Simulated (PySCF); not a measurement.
These are PBE0-D4/def2-TZVP // PBE0-D4/def2-SVP in PySCF 2.14.0 values and carry that method's errors. Gas-phase values, no solvent. One relaxed conformer stands for a flexible species; it need not be the lowest. Delta-SCF ions had no search for a lower state. Excitations are Tamm–Dancoff values on a coarser integration grid. The basis has no diffuse functions, so Rydberg states are missing or too high.

Reference species: [In(H)3(pyridine)] (neutral, multiplicity 1).

The HOMO is -7.08 eV. The vertical ionisation energy (Delta-SCF) is 9.13 eV and the T1 excitation (TDA) is 4.13 eV. The LUMO is -1.84 eV.

Changed species: [In(H)3(N(CH3)3)] (adduct with N(CH3)3; the reference has adduct with pyridine).

**Question.** Predict the effect on the HOMO, vertical ionisation energy (Delta-SCF), T1 excitation (TDA) and LUMO.

**Answer.** the HOMO drops by 0.22 eV, to -7.30 eV; the vertical ionisation energy (Delta-SCF) increases by 0.29 eV, to 9.42 eV; the T1 excitation (TDA) rises by 1.46 eV, to 5.59 eV; the LUMO rises by 1.78 eV, to -0.06 eV.
